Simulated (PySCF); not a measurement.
Match the calculated data to a structure.

All candidates are C2H10O2Si2.

- 1H NMR: chemical shifts (computed TMS as zero) by class: 4.98 (2 H), 4.90 (3 H), 3.96 (3 H), 3.60 (2 H) ppm [GIAO PBE0/pcSseg-1]
- UV, strongest line: among the 8 lowest singlet transitions: S8 at 8.42 eV (147 nm, f = 0.078) [TDDFT CAM-B3LYP/def2-SVPD]
- UV, first state: lowest singlet excitation: 7.17 eV (173 nm, f = 0.005) [TDDFT CAM-B3LYP/def2-SVPD]
- Dipole: 1.61 D [CAM-B3LYP/def2-SVPD]
- Rotational structure: rotational constants A, B, C: 8.356, 0.754, 0.725 GHz [GFN2-xTB]
- Polarisability: 87.2 au [CAM-B3LYP/def2-SVPD]
- 13C NMR: chemical shifts (computed TMS as zero) by class: 96.5 (1 C), 56.0 (1 C) ppm [GIAO PBE0/pcSseg-1]
- Triplet: lowest triplet excitation (Tamm–Dancoff): 6.86 eV [TDA CAM-B3LYP/def2-SVPD]

The electronic properties come from PySCF, for the isolated species, density fitting. Levels stand in brackets. Isolated species at its GFN2-xTB geometry (one conformer only). Each NMR value is the plain mean over a class of atoms that symmetry, rotation or inversion makes alike.

**Question.** Which candidate is it?
A. `O[SiH2]OCC[SiH3]`
B. `[SiH3]COCO[SiH3]`
C. `C[SiH2]OCO[SiH3]`

**Answer.** B. It is `[SiH3]COCO[SiH3]`. Numbering: `[SiH3:1][CH2:2][O:3][CH2:4][O:5][SiH3:6]`. Its formula, C2H10O2Si2, gives 0 degrees of unsaturation, so no ring and no π bond. 2 carbons fall into 2 classes; from least to most shielded: sp3 carbon bearing two oxygens [C4] (96.5 ppm), sp3 carbon bound to oxygen [C2] (56.0 ppm). Hydrogen classes from least to most shielded: 2 H on an sp3 carbon bearing two oxygens, C4 (4.98 ppm, a mean of values up to 0.6 ppm apart in this geometry), 3 H on an oxygen-bound silicon, Si6 (4.90 ppm), 3 H on an SiH3 silicon, Si1 (3.96 ppm), 2 H on an sp3 carbon bound to oxygen, C2 (3.60 ppm, a mean of values up to 1.1 ppm apart in this geometry). The optimised geometry has point group C1 and is an asymmetric top.

The others, at the same levels:
- `O[SiH2]OCC[SiH3]` fails: its computed 13C shifts are 64.8 (1 C), 17.7 (1 C) ppm, 1H shifts are 5.06 (2 H), 4.11 (2 H), 3.76 (3 H), 1.49 (1 H), 1.21 (2 H) ppm and rotational constant A is 9.687 GHz (against 8.356 GHz).
- `C[SiH2]OCO[SiH3]` fails: its computed 13C shifts are 89.9 (1 C), 0.5 (1 C) ppm, 1H shifts are 5.27 (2 H), 5.06 (2 H), 4.87 (3 H), 0.43 (3 H) ppm and lowest singlet excitation is 7.52 eV (165 nm, f = 0.011) (against 7.17 eV).

Each candidate is one conformer, not necessarily the lowest. The conformers computed, where there is a choice (atom-mapped SMILES and torsion angles):
- `[SiH3:1][CH2:2][O:3][CH2:4][O:5][SiH3:6]`: Si1–C2–O3–C4 175°, C2–O3–C4–O5 -67°, O3–C4–O5–Si6 178°
- `[OH:1][SiH2:2][O:3][CH2:4][CH2:5][SiH3:6]`: O1–Si2–O3–C4 175°, Si2–O3–C4–C5 62°, O3–C4–C5–Si6 176°, H–O1–Si2–O3 -23°
- `[CH3:1][SiH2:2][O:3][CH2:4][O:5][SiH3:6]`: C1–Si2–O3–C4 62°, Si2–O3–C4–O5 -68°, O3–C4–O5–Si6 -63°

Wall time of the runs with 16 atoms in the input: PBE0/pcSseg-1 NMR shielding (3 runs), 24 to 34 s each; TDDFT B3LYP/def2-SVPD, 62 s; TDDFT CAM-B3LYP/def2-SVPD (2 runs), 75 to 77 s each. They ran on one thread of various Arm Neoverse processors. The times give a sense of scale, and aren't a controlled comparison. The hosts were shared with other jobs.
